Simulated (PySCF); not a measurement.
C2H4N (SMILES [CH-]1CN1), charge -1, singlet, geometry from GFN2-xTB; CCSD/cc-pVDZ (PySCF).

Input for PySCF:
```python
from pyscf import gto, scf, cc

mol = gto.Mole()
mol.atom = '''
    C    -0.16079522   -0.43123962    0.82496890
    N    -0.04690199    0.84606507    0.03823031
    C    -0.06119334   -0.43157791   -0.65959021
    H     0.89857707    1.26186457    0.00389369
    H    -0.96343833   -0.59326471   -1.26661453
    H     0.87775281   -0.71036885    1.24431280
    H     0.84735364   -0.70378134   -1.24147629
'''
mol.basis = 'cc-pvdz'
mol.charge = -1
mol.verbose = 4
mol.max_memory = 1800
mol.build()

mf = scf.RHF(mol)
mf.kernel()

mycc = cc.CCSD(mf, frozen=3)
mycc.kernel()
print('E(CCSD) = %.10f' % mycc.e_tot)
```

Question: Write the output that PySCF gives for this input, abridged.

Answer: 
```
PySCF version 2.14.0

[INPUT] verbose = 4
[INPUT] num. atoms = 7
[INPUT] num. electrons = 24
[INPUT] charge = -1
[INPUT] spin (= nelec alpha-beta = 2S) = 0
[INPUT] symmetry False subgroup None
[INPUT] Mole.unit = angstrom
[INPUT] Symbol           X                Y                Z      unit          X                Y                Z       unit  Magmom
[INPUT]  1 C     -0.160795220000  -0.431239620000   0.824968900000 AA   -0.303858927939  -0.814924775862   1.558965282284 Bohr   0.0
[INPUT]  2 N     -0.046901990000   0.846065070000   0.038230310000 AA   -0.088631915797   1.598831265861   0.072244815557 Bohr   0.0
[INPUT]  3 C     -0.061193340000  -0.431577910000  -0.659590210000 AA   -0.115638653247  -0.815564051312  -1.246444851344 Bohr   0.0
[INPUT]  4 H      0.898577070000   1.261864570000   0.003893690000 AA    1.698064564114   2.384578443592   0.007358007714 Bohr   0.0
[INPUT]  5 H     -0.963438330000  -0.593264710000  -1.266614530000 AA   -1.820634581608  -1.121107821270  -2.393554567095 Bohr   0.0
[INPUT]  6 H      0.877752810000  -0.710368850000   1.244312800000 AA    1.658712415967  -1.342402573922   2.351410405291 Bohr   0.0
[INPUT]  7 H      0.847353640000  -0.703781340000  -1.241476290000 AA    1.601266310253  -1.329953984179  -2.346050178241 Bohr   0.0

nuclear repulsion = 68.6224803474057
number of shells = 27
number of NR pGTOs = 106
number of NR cGTOs = 62
basis = cc-pvdz
ecp = {}

******** <class 'pyscf.scf.hf.RHF'> ********
method = RHF
initial guess = minao
damping factor = 0
level_shift factor = 0
DIIS = <class 'pyscf.scf.diis.CDIIS'>
diis_start_cycle = 1
diis_space = 8
diis_damp = 0
SCF conv_tol = 1e-09
SCF conv_tol_grad = None
SCF max_cycles = 50
direct_scf = True
direct_scf_tol = 1e-13
Set gradient conv threshold to 3.16228e-05
Initial guess from minao.
init E= -132.779997599217
  HOMO = -0.151248157832094  LUMO = 0.123601105778165  gap/eV = 7.47903
cycle= 1 E= -132.304982618988  delta_E= 0.475  |g|= 0.376  |ddm|= 2.47
  HOMO = 0.0265089372377938  LUMO = 0.368888913913323  gap/eV = 9.31663
cycle= 2 E= -132.343208303494  delta_E= -0.0382  |g|= 0.161  |ddm|= 0.662
  HOMO = -0.0309060724424692  LUMO = 0.375849913772568  gap/eV = 11.06839
cycle= 3 E= -132.350084880166  delta_E= -0.00688  |g|= 0.0445  |ddm|= 0.187
  HOMO = -0.0284333176679943  LUMO = 0.377897078122674  gap/eV = 11.05681
cycle= 4 E= -132.350935808471  delta_E= -0.000851  |g|= 0.0115  |ddm|= 0.0961
  HOMO = -0.0284393646442429  LUMO = 0.377091030354681  gap/eV = 11.03504
cycle= 5 E= -132.35103113681  delta_E= -9.53e-05  |g|= 0.00506  |ddm|= 0.044
  HOMO = -0.0290788456389239  LUMO = 0.377237394147875  gap/eV = 11.05643
cycle= 6 E= -132.351049795942  delta_E= -1.87e-05  |g|= 0.00176  |ddm|= 0.0213
  HOMO = -0.0290470993009069  LUMO = 0.37728779764016  gap/eV = 11.05694
cycle= 7 E= -132.351052922352  delta_E= -3.13e-06  |g|= 0.00036  |ddm|= 0.0115
  HOMO = -0.0291357833694121  LUMO = 0.377262213160211  gap/eV = 11.05865
cycle= 8 E= -132.351053045578  delta_E= -1.23e-07  |g|= 8.94e-05  |ddm|= 0.00216
  HOMO = -0.0291250376444632  LUMO = 0.377267151523305  gap/eV = 11.05849
cycle= 9 E= -132.351053053184  delta_E= -7.61e-09  |g|= 2.48e-05  |ddm|= 0.000442
  HOMO = -0.029126146664606  LUMO = 0.377265742937373  gap/eV = 11.05849
cycle= 10 E= -132.351053053766  delta_E= -5.82e-10  |g|= 1.07e-05  |ddm|= 0.000104
  HOMO = -0.0291240625881608  LUMO = 0.377266482947381  gap/eV = 11.05845
Extra cycle  E= -132.351053053836  delta_E= -6.96e-11  |g|= 5.17e-06  |ddm|= 2.75e-05
converged SCF energy = -132.351053053836

******** <class 'pyscf.cc.ccsd.CCSD'> ********
CC2 = 0
CCSD nocc = 9, nmo = 59
frozen orbitals 3
max_cycle = 50
direct = 0
conv_tol = 1e-07
conv_tol_normt = 1e-05
diis_space = 6
diis_start_cycle = 0
diis_start_energy_diff = 1e+09
Init t2, MP2 energy = -132.805463140254  E_corr(MP2) -0.454410086417878
Init E_corr(CCSD) = -0.454410086432533
cycle = 1  E_corr(CCSD) = -0.469490429260934  dE = -0.0150803428  norm(t1,t2) = 0.0496021
cycle = 2  E_corr(CCSD) = -0.480965587263929  dE = -0.011475158  norm(t1,t2) = 0.0162575
cycle = 3  E_corr(CCSD) = -0.483443729608215  dE = -0.00247814234  norm(t1,t2) = 0.00757219
cycle = 4  E_corr(CCSD) = -0.484700980244329  dE = -0.00125725064  norm(t1,t2) = 0.00297439
cycle = 5  E_corr(CCSD) = -0.484648314188905  dE = 5.26660554e-05  norm(t1,t2) = 0.00164819
cycle = 6  E_corr(CCSD) = -0.484535406680823  dE = 0.000112907508  norm(t1,t2) = 0.000701226
cycle = 7  E_corr(CCSD) = -0.484557495679463  dE = -2.20889986e-05  norm(t1,t2) = 0.00030574
cycle = 8  E_corr(CCSD) = -0.484566256664492  dE = -8.76098503e-06  norm(t1,t2) = 9.06633e-05
cycle = 9  E_corr(CCSD) = -0.484564019865811  dE = 2.23679868e-06  norm(t1,t2) = 4.84345e-05
cycle = 10  E_corr(CCSD) = -0.484563761786129  dE = 2.58079682e-07  norm(t1,t2) = 1.97698e-05
cycle = 11  E_corr(CCSD) = -0.484563067720341  dE = 6.94065789e-07  norm(t1,t2) = 8.27869e-06
cycle = 12  E_corr(CCSD) = -0.484562903111876  dE = 1.64608465e-07  norm(t1,t2) = 2.64397e-06
cycle = 13  E_corr(CCSD) = -0.48456284175655  dE = 6.13553255e-08  norm(t1,t2) = 1.3598e-06
CCSD converged
E(CCSD) = -132.8356158955925  E_corr = -0.4845628417565503
E(CCSD) = -132.8356158956
```
